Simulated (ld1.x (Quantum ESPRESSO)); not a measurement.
# Cutoff test, P (Z = 15), TM

```
Element                 : P (Z = 15)
Generator               : ld1.x (Quantum ESPRESSO) 7.5
Type                    : norm-conserving Troullier–Martins (Kleinman–Bylander form)
Functional              : PW91
Relativity              : non-relativistic
Frozen core             : [He]
Valence charge          : 13
Reference configuration : 2s2 2p6 3s2 3p1.5 (charge +1.5)
Partial waves           : 2p (bound): rc 0.70 bohr; 3d channel at 0.35 Ry: rc 0.65 bohr; 2s (bound): rc 0.75 bohr
Local potential         : the s channel
Core correction         : Bessel-smoothed model core inside 0.35 bohr
```

Occupied shells without a wave of their own: 3p, 3s. They enter only through the test configuration that unscreens the potential, and ld1.x also counts them in the model core charge.

The pseudo-atom Hamiltonian at the reference potential is diagonalised in spherical Bessel functions j_l(qr) that vanish at 20 bohr, with q² up to the cutoff. All-electron valence levels (Ry): 2p -10.4054, 3p -1.4090, 2s -13.9627, 3s -2.0913.

How do the lowest levels (Ry) of each channel move with the cutoff, and are there ghosts?

```tsv
cutoff (Ry)	p #1	p #2	p #3	d #1	s #1	s #2	s #3	f #1	f #2	Σ f·Δε (mRy)
8	-2.3373	-0.5495	-0.2132	-0.5149	-9.0037	-1.3393	-0.4116	-0.1512	-0.0600	61219.6
15	-3.3196	-0.6873	-0.2445	-0.5416	-11.4456	-1.6765	-0.4920	-0.1513	-0.0602	49561.1
25	-4.3504	-0.8125	-0.2752	-0.5577	-13.1016	-1.9361	-0.5471	-0.1513	-0.0602	39357.1
35	-5.2274	-0.9079	-0.2993	-0.5655	-13.7057	-2.0581	-0.5722	-0.1513	-0.0602	32500.5
50	-6.1912	-1.0060	-0.3239	-0.5707	-13.9178	-2.1244	-0.5861	-0.1513	-0.0602	26013.3
70	-7.2030	-1.1065	-0.3484	-0.5724	-13.9321	-2.1382	-0.5892	-0.1513	-0.0602	19735.2
100	-8.4666	-1.2319	-0.3775	-0.5727	-13.9416	-2.1391	-0.5895	-0.1513	-0.0602	11944.8
140	-9.5020	-1.3339	-0.4000	-0.5729	-13.9584	-2.1399	-0.5896	-0.1513	-0.0602	5544.4
180	-10.0841	-1.3897	-0.4117	-3.9964	-13.9617	-2.1405	-0.5897	-0.1513	-0.0602	1960.3
260	-10.3895	-1.4163	-0.4172	-25.6209	-13.9622	-2.1406	-0.5897	-0.1513	-0.0602	87.0
400	-10.4035	-1.4172	-0.4173	-27.4599	-13.9627	-2.1407	-0.5897	-0.1513	-0.0602	0.0
```

Result: ghost state, extra bound levels that the all-electron valence spectrum of the same l lacks: d at -373.6 eV (a true bound ghost makes a file unfit for plane-wave use); 10 mRy is reached at over 300 Ry and 1 mRy at over 300 Ry.

Note: ghost state, extra bound levels that the all-electron valence spectrum of the same l lacks: d at -373.6 eV. A true bound ghost makes a file unfit for plane-wave use. The potential misses its own reference levels by up to 0.7 eV. ld1.x takes every shell without a wave as core, so the model core holds the 3p, 3s electrons as well and exchange and correlation see them twice. This cancels in the reference configuration, but the file is broken for other ones, and its errors say nothing about a proper core correction. Its largest configuration-test error is -2702 meV.

The calculation behind this took 1.1 s (wall time) on one thread (processor not recorded).
